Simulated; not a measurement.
The numbers below are computed, except where a source is named.
Problem. The lawrencium ion Lr55+, configuration [Kr] 4d10 4f2. Level of theory: scalar-relativistic Kohn-Sham, SCAN, spin-unpolarised, spherical densities, finite nucleus; meta-GGA in the generalised Kohn-Sham scheme; Fermi nuclear charge, rms radius 5.95 fm (estimated from 0.836 A^(1/3) + 0.57 fm) (a radial shooting solver on a logarithmic mesh with Libxc functionals). Some entries of the table are withheld. Estimate them.

orbital,occ.,eigenvalue (hartree),<r> (bohr)
1s,2,-5759.163,0.01142
2s,2,-1211.358,(1)
2p,6,-980.7163,0.04632
3s,2,(2),0.1233
3p,6,-328.7822,0.1299
3d,10,-284.0611,0.1189
4s,2,-171.3429,(3)
4p,6,(4),0.2722
4d,10,-131.4692,0.2733
4f,2,(5),0.2513

Solution. 
(1) 2s <r> (bohr): 0.04788
(2) 3s eigenvalue (hartree): -391.8128
(3) 4s <r> (bohr): 0.2533
(4) 4p eigenvalue (hartree): -149.1960
(5) 4f eigenvalue (hartree): -116.0873

Run time: the calculation behind this needed 0.21 s (wall time) on one thread (processor not recorded).
